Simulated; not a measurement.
The numbers below are computed, except where a source is named.
All-electron atom: Pu78+ in [Ne] 3s2 3p4 (the NIST ground configuration).

Level of theory: scalar-relativistic Kohn-Sham, PBE, spin-polarised, spherical densities, finite nucleus; open shells are filled with parallel spins first (spin-orbit coupling, left out, can overturn this in heavy ions); Fermi nuclear charge, rms radius 5.8948 fm (a radial shooting solver on a logarithmic mesh with Libxc functionals).

Energy parts (eV):
part                       energy
total                  -587777.02
kinetic                 730253.13
electron-nucleus      -1359339.37
Hartree                  47533.28
exchange-correlation     -6224.06

Orbitals (lengths in bohr, moments of r in powers of bohr):
orbital  occ.  eigenvalue (eV)      <r^2>
1s up       1        -129413.5  0.0002462
1s down     1        -129403.3  0.0002462
2s up       1        -30024.14   0.003602
2s down     1        -30017.14   0.003601
2p up       3        -26020.05   0.003230
2p down     3        -26010.05   0.003229
3s up       1        -11962.52    0.02074
3s down     1        -11933.46    0.02076
3p up       3        -10813.02    0.02157
3p down     1        -10784.29    0.02160

The highest occupied level is 3p down at -10784.3 eV. The electron density at the nucleus is 7.997e+06 e/bohr^3 (large components only).

The run behind this needed 0.1 s (wall time) on one thread (processor not recorded).
